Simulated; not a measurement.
The same ligand exchange along the group F, Br, I.

Program: an electronic-structure code. Geometries: PBE0-D4/def2-TZVP. ΔE: electronic, gas phase. CBS: MP2 limit from def2 TZ/QZ plus the TZ coupled-cluster correction, frozen cores. This one scheme is used for every species. DFT in def2-TZVPP. def2 core potentials past Kr. For Br, I outer-core shells are correlated without core-valence functions, which leaves a few kJ/mol of doubt a bond. Scalar relativity is left out up to krypton. One conformer a species, not always the lowest.

```tsv
reaction	B2PLYP (eV)	PBE0-D4 (eV)	CCSD(T)/CBS(def2) (eV)
`C=C(F)BC` + `OCO` → `CBOCO` + `C=CF`	-1.23	-1.16	-1.19
`C=C(Br)BC` + `OCO` → `CBOCO` + `C=CBr`	-1.16	-1.07	-1.09
`C=C(I)BC` + `OCO` → `CBOCO` + `C=CI`	-1.16	-1.07	-1.08
```

Largest T1 diagnostic: 0.012, for `CBOCO`.

Wall-clock times of runs on species here: PBE0-D4/def2-TZVP vibrational analysis (6 runs), 29 s to 2.3 min each. They ran on 2 to 4 threads of various AMD EPYC, Arm Neoverse and Intel Xeon processors (where recorded). Some shared hosts; development build.
